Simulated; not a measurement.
CH₃OH + `CB(Cl)Cl` → `C[OH+][B-](C)(Cl)Cl`  (adduct formation)

Calculated with an electronic-structure code (gas phase, PBE0-D4/def2-TZVP geometries, no zero-point term in ΔE). CCSD(T)/CBS adds triple-zeta CCSD(T) − MP2 to the extrapolated MP2 energy (def2 sets, frozen cores). This one scheme is used for every species. Functionals use def2-TZVPP. Each species was taken in one conformer, which may not be the lowest.

```csv
species,ωB97M-V energy (Eh)
CH₃OH,-115.71773
`CB(Cl)Cl`,-985.22735
`C[OH+][B-](C)(Cl)Cl`,-1100.96627
```

Q: Work out ΔE.

A: ΔE = (-1100.96627) − (-115.71773) − (-985.22735) = -0.02119 Eh = -55.6 kJ/mol. CCSD(T)/CBS gives -54.5 kJ/mol.

Largest T1 diagnostic among the species: 0.011.

From r2SCAN to r2SCAN0 (25 % exact exchange), in def2-TZVPP and without D4, ΔE moves by −3.0 kJ/mol. Leaving LDA and LC-ωPBE aside and taking each functional with its dispersion term where it has one, the values, not all of them listed here, spread over 18.6 kJ/mol, from ωB97M-V to B2PLYP. LDA lies −52.6 kJ/mol from PBE without D4. In def2-TZVPP, CCSD(T) changes the Hartree–Fock value by −41.4 kJ/mol (the triples alone add −5.6 kJ/mol) and MP2 changes it by −48.1 kJ/mol.

Wall times of runs on species here (6 to 13 atoms): PBE0-D4/def2-TZVPP single point (3 runs), 1.2 to 8 s each; PBE0-D4/def2-TZVP vibrational analysis (3 runs), 29 s to 6 min each. They ran on 2 to 4 threads of Arm Neoverse V1 (where recorded). Some hosts were shared with other jobs. The program was a development build.
